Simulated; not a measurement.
Question: The mean radii <r> (bohr) of the occupied orbitals of an atom or ion are listed with their occupations. All-electron calculation, scalar-relativistic Kohn-Sham, PBEsol, spin-polarised, spherical densities, point nucleus. Program: a radial shooting solver on a logarithmic mesh with Libxc functionals.

| orbital | occ. | <r> |
|---|---|---|
| 1s up | 1 | 0.01299 |
| 1s down | 1 | 0.01299 |
| 2s up | 1 | 0.05453 |
| 2s down | 1 | 0.05453 |
| 2p up | 3 | 0.05132 |
| 2p down | 3 | 0.05132 |
| 3s up | 1 | 0.1408 |
| 3s down | 1 | 0.1408 |
| 3p up | 3 | 0.1459 |
| 3p down | 3 | 0.1459 |
| 3d up | 5 | 0.1329 |
| 3d down | 5 | 0.1329 |
| 4s up | 1 | 0.3039 |
| 4s down | 1 | 0.3039 |
| 4p up | 3 | 0.3289 |
| 4p down | 3 | 0.3289 |
| 4d up | 5 | 0.3407 |
| 4d down | 5 | 0.3406 |
| 4f up | 7 | 0.3339 |
| 4f down | 7 | 0.3338 |
| 5s up | 1 | 0.6261 |
| 5s down | 1 | 0.6245 |
| 5p up | 3 | 0.7070 |
| 5p down | 3 | 0.7044 |
| 5d up | 5 | 0.8231 |
| 5d down | 5 | 0.8191 |
| 6s up | 1 | 1.353 |
| 6p up | 3 | 1.646 |
| 6p down | 3 | 1.675 |
| 5f up | 6 | 1.205 |
| 6d up | 1 | 2.316 |

Name the element and its charge. Open shells, if any, are filled with parallel spins first.

Answer: Z = 95, americium, charge +3: Am3+ in [Xe] 4f14 5d10 5f6 6s1 6p6 6d1. The 1s radius gives Z: for a bare nucleus <r> = (2 gamma + 1)/(2Z) with gamma = sqrt(1 - (Z/c)^2), 0.01285 bohr for Z = 95, and screening makes it slightly larger (0.01299 here). The occupations add up to 92, and the charge is Z minus that.

The run behind this took 0.49 s of wall time on one thread (processor not recorded).
